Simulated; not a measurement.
CH30Ge19⁻, a nanocrystal cut from the lattice of germanium (1 of the caps CH3). The state is a doublet with charge -1. Geometry r2SCAN-D4/def2-SVP, that of the neutral singlet.

Cartesian coordinates in Å:
```
Ge -3.8961 1.1242 0.7584
Ge -1.5542 0.4188 3.7991
Ge -2.9268 -0.2750 -2.8949
Ge -0.5270 -0.8963 0.2007
Ge 0.3637 -2.3109 -3.3978
Ge 0.6084 1.6382 -2.6489
Ge 2.7798 -3.0382 -0.2552
Ge -0.3414 3.0051 0.9609
Ge 3.0040 0.9220 0.4413
Ge 1.8443 -1.6852 3.2828
Ge -4.2504 1.3256 -1.6361
Ge -1.5570 0.9480 1.4202
Ge 0.6345 -0.1268 4.6996
Ge -0.3456 3.5090 -1.4196
Ge -0.5984 -0.4244 -2.1912
Ge 1.7946 -1.1370 0.9085
Ge 2.5975 -2.9332 -2.6748
Ge 2.9264 1.4710 -1.9281
Ge 1.9976 2.8085 1.6026
C -1.5097 -2.5675 0.5748
H -4.5602 2.3103 1.4886
H -4.6042 -0.1611 1.2404
H -2.4727 -0.8073 3.9958
H -2.1742 1.5843 4.5977
H -3.5536 -1.6732 -2.7011
H -3.0011 0.0520 -4.4010
H -1.4844 -2.7894 1.6531
H -2.5596 -2.4692 0.2577
H -1.0518 -3.4072 0.0292
H -0.5679 -3.5214 -3.1684
H 0.3648 -2.0190 -4.9130
H 0.5557 1.9322 -4.1662
H 2.0372 -4.3037 0.2270
H 4.2593 -3.1957 0.1531
H -0.9982 4.1686 1.7395
H 4.4752 0.7604 0.8896
H 1.1971 -3.0786 3.4423
H 3.3056 -1.8051 3.7636
H -5.7459 1.0858 -1.9402
H -3.9092 2.7552 -2.0944
H 0.4556 -0.7599 6.0973
H 1.4578 1.1617 4.8777
H -1.7643 3.8448 -1.9193
H 0.5421 4.7509 -1.6575
H 3.6228 -1.9277 -3.2295
H 2.9430 -4.3196 -3.2622
H 3.7025 0.4391 -2.7694
H 3.6014 2.8457 -2.1315
H 2.1519 2.6740 3.1301
H 2.7310 4.0971 1.1683
```

B3LYP takes the VWN-RPA correlation. Single mean-field runs in def2-TZVP are fitted with def2-universal-jkfit. At PBE-D4/def2-TZVP, B3LYP-D4/def2-TZVP, PBE0-D4/def2-TZVP the highest occupied level of the charge -1 doublet lies above zero (up to 0.84 eV). By energy differences its removal costs 0.56 eV (vertical, to the charge 0 singlet, at PBE-D4/def2-TZVP); self-interaction error and the lack of diffuse functions both raise the level. At PBE-D4/def2-TZVP the gap within one spin of the charge -1 doublet nearly closes, so an electron or hole may be smeared out by delocalisation error.

**Question.** Estimate the α-spin orbital energies around the gap (eV) with PBE-D4/def2-TZVP, B3LYP-D4/def2-TZVP, PBE0-D4/def2-TZVP.

**Answer.** 
```
orbital  PBE-D4/def2-TZVP  B3LYP-D4/def2-TZVP  PBE0-D4/def2-TZVP
 HOMO−5             -3.85               -4.60              -4.73
 HOMO−4             -3.68               -4.46              -4.60
 HOMO−3             -3.44               -4.12              -4.34
 HOMO−2             -3.16               -3.87              -4.03
 HOMO−1             -3.12               -3.82              -3.98
   HOMO              0.84                0.75               0.68
   LUMO              0.85                1.35               1.50
 LUMO+1              0.85                1.39               1.55
 LUMO+2              0.97                1.52               1.66
 LUMO+3              1.14                1.71               1.85
 LUMO+4              1.15                1.72               1.88
 LUMO+5              1.20                1.73               1.96
 β HOMO             -3.07               -3.78              -3.90
 β LUMO              0.90                1.43               1.56
```

Wall time of the runs with 50 atoms in the input: PBE-D4/def2-TZVP single point, 24 s; B3LYP-D4/def2-TZVP single point, 69 s; PBE0-D4/def2-TZVP single point, 1.8 min. They ran on one NVIDIA H100 GPU, with 11 threads of AMD EPYC 7R13. Launch command: `dft run in.yaml --threads 11 --pin off --events-out ev --progress --plain --max-ram 174080MiB --backend cuda --devices 0, --max-vram 75GiB`. The times give a sense of scale, and aren't a controlled comparison. The hosts were shared, and the program was a development build.
